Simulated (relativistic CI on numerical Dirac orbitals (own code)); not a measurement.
Method of calculation: Dirac-Coulomb-Breit CI, separate exchange-only KLI orbitals for each configuration, model QED (radiative potential, 1s self-energy scaled to tabulated hydrogen-like ionisation energies), unscaled Slater integrals (own radial code, finite nucleus).

The strongest absorption lines from the ground level of an ion, among the configurations computed and to levels below about 4470 eV (vacuum wavelength in nm, gf): 0.28858 (4.1), 0.28944 (5.4), 0.28946 (6), 0.29063 (1), 0.29078 (1.7), 0.32141 (0.97), 0.35395 (0.53), 1.5519 (0.69).

Q: Which ion is it?
A. Bk72+
B. Mt82+
C. Lr76+
D. Bk70+

A: D. Bk70+ has 27 electrons and the ground level 3s2 3p6 3d9 2D_5/2; the strongest line goes to 3s2 3p6 3d8 4f 2D°_5/2. The pattern of lines fixes the number of electrons, and along that sequence the line energies rise steadily with the charge (about as its square where n changes within one kind of shell, about linearly where n is kept but much faster in heavy ions where fine structure, which grows about as Z⁴, sets the gap, and irregularly where shells cross), which fixes Z. Configurations outside the model, such as inner-shell arrays, can give stronger lines. At this charge energies of transitions that change n are usually good to better than 1 %, and those within a shell (Δn = 0) to a few per cent.

LS names give the leading component of a level, which can be under half, so a name can repeat, a term be missing and a line seem to break the LS rules.

Run time: the calculation behind this took 0.52 s on one thread (processor not recorded).
